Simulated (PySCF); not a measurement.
Molecule: 4-chloro-1-fluorobenzene, C6H4ClF.

Mapped SMILES: `[F:1][c:2]1[cH:3][cH:4][c:5]([Cl:6])[cH:7][cH:8]1`. Hydrogens are named by the atom that carries them.

Spin–spin couplings on one PBE0-D3(BJ)/def2-SVP geometry, PySCF, gas phase, non-relativistic, equivalent pairs averaged (spin–dipole term only in couplings to heteroatoms); isotopes ¹³C, ¹⁹F; functional B3LYP.

Reference values (Hz): ¹J(C2,F1) = 245.5 (measured; liquid or solution; F. J. Weigert, PhD thesis, Caltech 1968 (Carbon-13 magnetic resonance spectroscopy)); ²J(C3,F1) = 23.1 (measured; liquid or solution; F. J. Weigert, PhD thesis, Caltech 1968 (Carbon-13 magnetic resonance spectroscopy)); ³J(C4,F1) = 8.2 (measured; liquid or solution; F. J. Weigert, PhD thesis, Caltech 1968 (Carbon-13 magnetic resonance spectroscopy)).

How do the couplings (Hz) change with the basis set? Times are CPU seconds on shared hosts with different chips, so compare them loosely. Far from the basis limit: pcJ-0, 6-31G*, def2-TZVP, cc-pVTZ.

## Answers


```tsv
basis set	functions	¹J(C2,F1)	²J(C3,F1)	³J(C4,F1)	mean abs. error	core-s
pcJ-0	120	-389.3	-5.1	-2.8	55.7	12
6-31G*	124	-191.3	19.0	2.6	21.3	17
pcJ-1	260	-316.0	20.6	5.1	25.4	48
def2-TZVP	278	-345.3	21.0	5.8	34.8	45
cc-pVTZ	300	-317.9	12.9	4.7	28.7	52
```

Errors compare magnitudes, without vibrational corrections, and the largest couplings weigh most in the mean. Closest: 6-31G*; furthest: pcJ-0.

The Fermi-contact term samples the wavefunction at the nucleus, which is why sets with added tight s functions (names with J) are made for couplings. Agreement of an ordinary basis with the reference is then largely a cancellation of errors.
